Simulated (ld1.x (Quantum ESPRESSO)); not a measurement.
## What one change does to a pseudopotential (francium, RRKJ)

ld1.x (Quantum ESPRESSO) 7.5 input, shortened:

```
&input
   title='Fr', zed=87., rel=1, dft='PBE', iswitch=3,
   config='[Rn] 6d0 7s0 7p0'
 /
 &inputp
   pseudotype=2, tm=.false., rho0=0.01, lloc=-1, rcloc=2.40,
   nlcc=.false.
 /
3
6S  1  0   2.00   0.00  2.90  2.90  0.0
6P  2  1   6.00   0.00  3.60  3.60  0.0
6D  3  2   0.00   0.00  4.20  4.20  0.0
 &test
   configts(1)='6s2 6p6 6d0 7s0 7p0'
 /
```

Change: wave 6s (bound): rc 2.90 bohr becomes 6s (bound): rc 3.76 bohr.

Cutoffs: the cutoffs (Ry, on a coarse ladder) from which the occupation-weighted sum of valence levels, in a spherical-Bessel basis at the reference potential, stays within 10 and 1 mRy of its value at 400 Ry; they do not see the model core or the augmentation charge, which bear on the density cutoff. Errors are all-electron minus pseudo energies relative to the spin-unpolarised reference configuration.

Task: How do hardness, ghosts and transferability respond?

Result: The potential gets softer (15 Ry and 18 Ry → 10 Ry and 12 Ry); of the 7 tests that both files solve, the error grows in 6 and shrinks in 0 by more than 15 % and 0.3 meV (median size 23.2 → 163.6 meV); neither file shows a bound ghost. A larger radius leaves more room for a smooth pseudo-wave, so fewer plane waves are needed. More of the atom is replaced by a form fitted at one configuration, so other configurations suffer.

| quantity | base | changed |
| --- | --- | --- |
| cutoff, loose | 15 Ry | 10 Ry |
| cutoff, tight | 18 Ry | 12 Ry |
| loose cutoff by channel (10 mRy a level) | s 15 Ry, p 6 Ry | s 10 Ry, p 6 Ry |
| bound ghosts | none | none |
| error for 6s2 6p6 6d0 7s1 7p0, meV [ΔE -4.04 eV] | +35 | -249 |
| error for 6s2 6p6 6d0 7s0.5 7p0, meV [ΔE -2.50 eV] | +23 | -164 |
| error for 6s2 6p6 6d0 7s0 7p1, meV [ΔE -2.43 eV] | +17 | +17 |
| error for 6s2 6p5 6d0 7s1 7p0, meV [ΔE 12.24 eV] | +70 | -612 |
| error for 6s2 6p6 6d0.5 7s0.5 7p0, meV [ΔE -3.07 eV] | +18 | -129 |
| error for 6s1 6p6 6d0 7s1 7p0, meV [ΔE 29.27 eV] | +153 | -409 |
| error for 6s2 6p6 6d1 7s0 7p0, meV [ΔE -2.11 eV] | -0.9 | -1.4 |
| s: phases at 4.55 bohr within 0.05 rad from the reference energy up to (Ry; the scan ends near 5) | -0.5 | -0.8 |
| p: phases at 4.55 bohr within 0.05 rad from the reference energy up to (Ry; the scan ends near 5) | -0.2 | -0.2 |
| d: phases at 4.55 bohr within 0.05 rad from the reference energy up to (Ry; the scan ends near 5) | 0.8 | 0.8 |

Of two timed runs behind this, the shorter took 2.2 s of wall time and the longer 2.3 s, on one thread (processor not recorded).
